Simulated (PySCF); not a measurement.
# Structure revision by computed shifts

A compound C8H7F gives the data below (simulated from a calculation) and was assigned the structure `C#C[C@H]1CC(=C)/C1=C\F`.

¹³C{¹H} NMR (computed): δ 138.8 (CH, 2C), 124.0 (CH, 2C), 114.9 (C), 59.6 (CH), 50.1 (CH, 2C).

¹H NMR (400 MHz, computed): δ 6.14 (m, 2H), 5.00 (m, 2H), 3.66 (m, 2H), 3.38 (m, 1H).

- shielding tensors at PBE0/pcSseg-1 (GIAO)
- geometry from GFN2-xTB
- code: PySCF 2.14
- no relativistic terms, isolated molecule, averaged over atoms made equivalent by symmetry, fast rotation or ring inversion, one conformer

Scale: TMS for ¹H (σ = 31.72 ppm), ¹³C (σ = 186.93 ppm) (reference shieldings calculated alike).

(1) Compare with the shifts computed for the proposed structure, pairing carbons in order of shift.

(2) Which isomer fits?

Results:

(1) Atoms are numbered as in `[CH:1]#[C:2][C@H:3]1[CH2:4][C:5](=[CH2:6])/[C:7]1=[CH:8]\[F:9]`. Each H is labelled by its parent atom.

```json
{"atom": "C8", "computed for proposal": "157.0", "given list": "138.8", "difference": "+18.2"}
{"atom": "C5", "computed for proposal": "147.5", "given list": "138.8", "difference": "+8.7"}
{"atom": "C7", "computed for proposal": "130.2", "given list": "124.0", "difference": "+6.2"}
{"atom": "C6", "computed for proposal": "120.1", "given list": "124.0", "difference": "-3.9"}
{"atom": "C2", "computed for proposal": "90.3", "given list": "114.9", "difference": "-24.6"}
{"atom": "C1", "computed for proposal": "77.1", "given list": "59.6", "difference": "+17.5"}
{"atom": "C4", "computed for proposal": "38.6", "given list": "50.1", "difference": "-11.5"}
{"atom": "C3", "computed for proposal": "25.4", "given list": "50.1", "difference": "-24.7"}
```

The rms difference is 16.3 ppm and the largest -24.7 ppm at C3 (allylic sp3 CH). The proposal also would give 8 carbon signals, not 5. The carbon types in order of shift don't match either: CH, C, C, CH2, C, CH, CH2, CH for the proposal against CH, CH, CH, CH, C, CH, CH, CH in the data. The proposal doesn't fit.

(2) SMILES F[C@@]12[C@H]3C=C[C@@H]1[C@@H]2C=C3.

- Carbon types of the structure: 1 × C, 7 × CH, which accounts for all hydrogens.
- δC 138.8, 124.0: alkene CH; as expected for a trigonal carbon in a double bond.
- δC 114.9, 50.1: three-membered-ring carbon.
- δH 6.14, 5.00: hydrogen on an alkene CH; a vinylic proton, deshielded by the sp2 carbon and the C=C anisotropy.
- δH 3.66: hydrogen on a three-membered-ring carbon.

Other isomers checked: C#CC1=CC(C)=C[C@@H]1F (rms 23.7 ppm).

The shifts were computed for this structure.

Splittings by ¹⁹F in the carbon and heteronuclear signals aren't shown, as no couplings were computed. Shifts are as computed. Against solution values, carbons near 30 ppm lie about +3 ppm off and those near 130 ppm about +5 ppm. Of 1211 compounds with measured shifts, 218 miss one by over three times the rms of a fit or turn the order of signals round; such compounds aren't used in these exercises. No couplings were computed; multiplicities are counted from neighbouring protons, with m where these are inequivalent, close in shift, in a saturated or five-membered ring or joined by F or P, and br s for small geminal =CH2 splittings.

Cost: 3 timed runs behind this (PBE0/pcSseg-1 NMR shielding; inputs of 16 atoms) took 28 to 42 s of wall time each, on one thread of Arm Neoverse V1 (where recorded). Some hosts were shared with other jobs.
